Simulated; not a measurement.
Ionisation ladder of arsenic, from As20+ to As22+. Each ion is in the ground configuration listed by NIST, and IE = E(next ion) - E(this ion). Method: Dirac Kohn-Sham, PBE, spin-unpolarised, spherical densities, finite nucleus; open shells fill j = l - 1/2 first; Fermi nuclear charge, rms radius 4.0968 fm; computed with a radial shooting solver on a logarithmic mesh with Libxc functionals.

species  configuration  E (hartree)  IE, Delta-SCF (eV)  -e(HOMO) (eV)   HOMO  IE, NIST (eV)       kind  error (eV)
As20+     [Ne] 3s2 3p1  -2027.11681              819.27         796.24  3p1/2            814  semi-emp.        +5.3
As21+         [Ne] 3s2  -1997.00921              913.54         891.41  3s1/2            912  semi-emp.        +1.8
As22+         [Ne] 3s1  -1963.43720              957.99         935.66  3s1/2         956.79  semi-emp.        +1.2

Reference values: NIST Atomic Spectra Database (exp. = measured, semi-emp. = semi-empirical, theory = theoretical value adopted there). Errors are taken from the NIST values before rounding. The ionisation energy per charge of the ion left behind rises most, in proportion, at As21+ ([Ne] 3s2), from 39.013 to 41.525 eV. Against the entries that are not theoretical the mean signed error is +0.3 % and the largest +0.6 %. Spin polarisation and multiplet splitting are left out, so open shells lie too high by an amount that depends on their filling.

Beside tabulated values, note that spin-unpolarised runs miss the spin-polarisation part of the exchange energy of open shells.

Run times: 4 timed runs behind this took 0.03 to 2.8 s of wall time each, on one thread (processor not recorded).
